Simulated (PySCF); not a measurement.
# Exercise with solution: chemical shift, span and skew from a shielding tensor

SeCl4, SMILES Cl[Se](Cl)(Cl)Cl. Atoms are numbered in the order given.

```xyz
5

Se     0.0000     0.0000     0.4307
Cl     1.6880     0.0000    -0.9260
Cl     0.0000     2.3264     0.4954
Cl    -1.6880     0.0000    -0.9260
Cl     0.0000    -2.3264     0.4954
```
Charge 0, spin multiplicity 1.

Geometry optimised at PBE0-D3(BJ)/def2-SVP. The isomer is the one that the SMILES or the coordinates give; other isomers of the formula were not compared.

GIAO shieldings from HF/pcSseg-1 (PySCF), non-relativistic, no solvent. The symmetric part of the tensor of Se1 has the principal values 413.9, 999.5, 1337.2 ppm. The same nucleus in Me2Se has σ = 1942.8 ppm at this level (PySCF, at its B3LYP-D3(BJ)/def2-TZVP geometry). Relativistic terms, spin–orbit coupling among them, are left out and can change selenium shifts.

Problem. Work out the isotropic shielding, the ⁷⁷Se shift against Me2Se, the span and the skew.

Solution. 
σ(iso) = (σ11 + σ22 + σ33)/3 = 916.9 ppm. δ = σ(ref) − σ(iso) = 1942.8 − (916.9) = 1025.9 ppm.
Span Ω = σ33 − σ11 = 923.3 ppm. Skew κ = 3(σ(iso) − σ22)/Ω = -0.27. Tumbling in solution averages the tensor to δ; in a static solid the shielding alone would spread this spin-1/2 line over Ω.
